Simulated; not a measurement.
Born–Oppenheimer molecular dynamics of F4HSi (6 atoms, charge 0, multiplicity 2). It starts at the highest image of a converged band. Of that band: A vibrational analysis at the climbing image gives 3 clearly imaginary modes (1249i, 73i, 73i cm⁻¹): a point of higher order. A lower path may pass nearby, or the ends, which weren't checked, may share the extra mode.

Level of theory: UKS B3LYP-D4/cc-pVDZ.

- ensemble: NVE (velocity Verlet)
- time step: 0.5 fs
- steps asked: 200
- starting velocities drawn for: 100 K
- seed: 5835

Frames 2.5 fs apart, positions in Å, forces in eV/Å.

Velocities at 30 fs (Å/ps):

```
Si 0.61 0.34 -4.61
F -0.80 -2.01 18.14
F 1.78 0.56 -5.14
F -0.72 1.13 -5.02
F -1.03 -0.56 -2.80
H -2.51 6.91 30.61
```

```xyz
6
Properties=species:S:1:pos:R:3:forces:R:3 time_fs=30 energy_less_start_eV=-0.425 T=923
Si 0.017 0.011 -0.096 -0.01 -0.09 -0.01
F -0.015 -0.059 2.178 -0.02 0.50 2.88
F 1.596 0.029 -0.625 -0.64 -0.08 -0.38
F -0.793 1.359 -0.626 0.25 -0.39 -0.33
F -0.824 -1.355 -0.553 0.44 0.56 -0.34
H -0.013 0.191 3.142 -0.01 -0.51 -1.82
6
Properties=species:S:1:pos:R:3:forces:R:3 time_fs=32.5 energy_less_start_eV=-0.526 T=1117
Si 0.018 0.012 -0.108 -0.02 -0.04 0.01
F -0.017 -0.064 2.228 -0.03 0.30 2.04
F 1.600 0.030 -0.638 -0.71 -0.08 -0.36
F -0.794 1.361 -0.639 0.29 -0.47 -0.30
F -0.826 -1.355 -0.560 0.47 0.60 -0.33
H -0.020 0.192 3.161 -0.01 -0.31 -1.07
6
Properties=species:S:1:pos:R:3:forces:R:3 time_fs=35 energy_less_start_eV=-0.534 T=1134
Si 0.020 0.013 -0.119 -0.02 0.03 0.02
F -0.019 -0.067 2.283 0.00 -0.87 -1.98
F 1.601 0.031 -0.653 -0.74 -0.09 -0.35
F -0.795 1.361 -0.653 0.32 -0.51 -0.29
F -0.826 -1.354 -0.569 0.48 0.60 -0.32
H -0.027 0.181 3.138 -0.03 0.84 2.92
6
Properties=species:S:1:pos:R:3:forces:R:3 time_fs=37.5 energy_less_start_eV=-0.656 T=1366
Si 0.021 0.013 -0.131 -0.03 0.08 0.20
F -0.021 -0.073 2.335 -0.03 0.12 1.11
F 1.599 0.032 -0.668 -0.76 -0.09 -0.32
F -0.794 1.360 -0.668 0.35 -0.55 -0.25
F -0.825 -1.350 -0.578 0.47 0.58 -0.31
H -0.036 0.205 3.239 0.00 -0.14 -0.43
6
Properties=species:S:1:pos:R:3:forces:R:3 time_fs=40 energy_less_start_eV=-0.644 T=1346
Si 0.022 0.014 -0.142 -0.04 0.13 0.36
F -0.024 -0.078 2.389 -0.06 0.71 2.67
F 1.596 0.032 -0.685 -0.72 -0.10 -0.30
F -0.792 1.358 -0.684 0.34 -0.54 -0.22
F -0.822 -1.345 -0.589 0.44 0.51 -0.31
H -0.045 0.226 3.330 0.04 -0.72 -2.20
6
Properties=species:S:1:pos:R:3:forces:R:3 time_fs=42.5 energy_less_start_eV=-0.746 T=1540
Si 0.024 0.016 -0.152 -0.03 0.20 0.42
F -0.026 -0.082 2.451 0.02 -0.43 -0.78
F 1.590 0.033 -0.703 -0.62 -0.10 -0.31
F -0.790 1.353 -0.701 0.30 -0.47 -0.22
F -0.818 -1.339 -0.601 0.37 0.39 -0.32
H -0.051 0.211 3.314 -0.04 0.41 1.21
6
Properties=species:S:1:pos:R:3:forces:R:3 time_fs=45 energy_less_start_eV=-0.776 T=1599
Si 0.025 0.017 -0.161 -0.03 0.23 0.54
F -0.028 -0.086 2.511 0.05 -0.63 -1.39
F 1.582 0.032 -0.721 -0.49 -0.10 -0.31
F -0.786 1.348 -0.718 0.25 -0.36 -0.22
F -0.813 -1.331 -0.613 0.29 0.25 -0.33
H -0.061 0.218 3.360 -0.07 0.62 1.72
6
Properties=species:S:1:pos:R:3:forces:R:3 time_fs=47.5 energy_less_start_eV=-0.775 T=1600
Si 0.026 0.019 -0.169 -0.02 0.24 0.68
F -0.031 -0.093 2.567 -0.11 0.80 2.34
F 1.573 0.032 -0.741 -0.34 -0.10 -0.31
F -0.782 1.341 -0.736 0.17 -0.23 -0.22
F -0.807 -1.322 -0.627 0.20 0.10 -0.33
H -0.073 0.253 3.485 0.09 -0.81 -2.16
6
Properties=species:S:1:pos:R:3:forces:R:3 time_fs=50 energy_less_start_eV=-0.859 T=1760
Si 0.027 0.022 -0.176 -0.01 0.23 0.73
F -0.033 -0.097 2.629 -0.04 0.27 0.86
F 1.562 0.031 -0.761 -0.16 -0.09 -0.31
F -0.777 1.333 -0.754 0.08 -0.07 -0.23
F -0.800 -1.313 -0.641 0.11 -0.06 -0.32
H -0.081 0.250 3.508 0.03 -0.28 -0.73
6
Properties=species:S:1:pos:R:3:forces:R:3 time_fs=52.5 energy_less_start_eV=-0.813 T=1675
Si 0.028 0.025 -0.181 -0.01 0.20 0.73
F -0.036 -0.101 2.694 0.18 -1.25 -2.86
F 1.551 0.030 -0.783 0.00 -0.09 -0.30
F -0.771 1.325 -0.773 -0.01 0.09 -0.23
F -0.793 -1.304 -0.657 0.02 -0.19 -0.29
H -0.087 0.238 3.506 -0.19 1.24 2.95
6
Properties=species:S:1:pos:R:3:forces:R:3 time_fs=55 energy_less_start_eV=-0.877 T=1796
Si 0.029 0.029 -0.185 -0.01 0.13 0.71
F -0.038 -0.107 2.752 -0.10 0.55 1.30
F 1.540 0.029 -0.805 0.14 -0.08 -0.27
F -0.766 1.317 -0.793 -0.10 0.24 -0.21
F -0.786 -1.295 -0.674 -0.04 -0.29 -0.25
H -0.102 0.277 3.626 0.09 -0.55 -1.29
6
Properties=species:S:1:pos:R:3:forces:R:3 time_fs=57.5 energy_less_start_eV=-0.856 T=1756
Si 0.030 0.033 -0.187 -0.01 0.06 0.59
F -0.040 -0.113 2.812 -0.15 0.85 1.84
F 1.530 0.027 -0.829 0.25 -0.07 -0.21
F -0.761 1.310 -0.814 -0.16 0.35 -0.18
F -0.779 -1.288 -0.691 -0.08 -0.34 -0.17
H -0.113 0.293 3.693 0.15 -0.85 -1.87
```

Of the whole run (100 fs, mean temperature of the second half 1585 K): The conserved energy stayed within 0.31 meV per atom of its start (net change -0.22 meV per atom), so the integration is sound. The kinetic energy rose, since the run started high on the potential surface and went downhill. It ends in pieces (F3Si + FH), so much of that is their flight and rotation, not heat. A run of 0.1 ps of so small a system gives no equilibrium averages.

Run time: 4.2 min on 2 threads of Intel(R) Xeon(R) 6975P-C (Granite Rapids) (shared host), peak memory 0.26 GiB.
